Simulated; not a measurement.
Question: The mean radii <r> (bohr) of the occupied orbitals of an atom or ion are listed with their occupations. All-electron calculation, Dirac Kohn-Sham, PBE, spin-unpolarised, spherical densities, finite nucleus; Fermi nuclear charge, rms radius of each element as measured or else 0.836 A^(1/3) + 0.57 fm. Program: a radial shooting solver on a logarithmic mesh with Libxc functionals.

orbital  occ.      <r>
1s1/2       2  0.01143
2s1/2       2  0.04703
2p1/2       2  0.03732
2p3/2       4  0.04915
3s1/2       2   0.1223
3p1/2       2   0.1139
3p3/2       4   0.1341
3d3/2       4   0.1148
3d5/2       6   0.1205
4s1/2       2   0.2489
4p1/2       2   0.2436
4p3/2       4   0.2742
4d3/2       4   0.2613
4d5/2       3   0.2693

Name the element and its charge. Open shells, if any, fill j = l - 1/2 first.

Answer: Z = 103, lawrencium, charge +60: Lr60+ in [Kr] 4d7. The 1s radius gives Z: for a bare nucleus <r> = (2 gamma + 1)/(2Z) with gamma = sqrt(1 - (Z/c)^2), 0.01126 bohr for Z = 103, and screening makes it slightly larger (0.01143 here). The occupations add up to 43, and the charge is Z minus that.

Timing: the run behind this took 0.11 s on one thread (processor not recorded).
